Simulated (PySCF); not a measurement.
C2HCl2, charge +1, singlet, at a GFN2-xTB geometry (a state made from the parent by changing its charge). Base run: M062X/6-31G* run with PySCF.

Input for PySCF:
```python
from pyscf import gto, scf, dft

mol = gto.M(
    atom='''
Cl    2.053182   -0.566584    0.151977
C     0.513949   -0.402768    0.063516
C    -0.767084   -0.360045   -0.000968
Cl   -1.889097    0.914468   -0.178212
H    -1.270631   -1.337155    0.070711
''',
    basis='6-31g*',
    charge=1,
    spin=0,
    verbose=4,
)

mf = dft.RKS(mol)
mf.xc = 'm062x'
mf.kernel()
mf.analyze()
```

Variants of this job, named by their change:

| change | ΔE vs base (mEh) | fitting functions |
|---|---|---|
| base | 0.000 | - |
| auxbasis = even-tempered beta=1.6 | 0.012 | 905 |
| auxbasis = default (with mf = mf.density_fit()) | 0.208 | 387 |
| auxbasis = even-tempered beta=3.0 | -1.456 | 407 |
| auxbasis = even-tempered beta=2.0 | 0.022 | 595 |
| auxbasis = def2-svp-ri | ___ | ___ |
| auxbasis = cc-pvtz-jkfit | 0.023 | 430 |
| auxbasis = def2-universal-jkfit | 0.023 | 424 |
| auxbasis = cc-pvtz-ri | ___ | ___ |
| only_dfj = on; auxbasis = def2-universal-jfit | ___ | ___ |

Problem. Fill in the missing entries.

Solution. 
- auxbasis = def2-svp-ri, ΔE vs base (mEh): -482.4
- auxbasis = def2-svp-ri, fitting functions: 234
- auxbasis = cc-pvtz-ri, ΔE vs base (mEh): -10.054
- auxbasis = cc-pvtz-ri, fitting functions: 436
- only_dfj = on; auxbasis = def2-universal-jfit, ΔE vs base (mEh): -0.084
- only_dfj = on; auxbasis = def2-universal-jfit, fitting functions: 211

A fitting set is made for a task (jfit for Coulomb, jkfit for Coulomb and exchange, ri for correlation) and for a family of orbital bases.
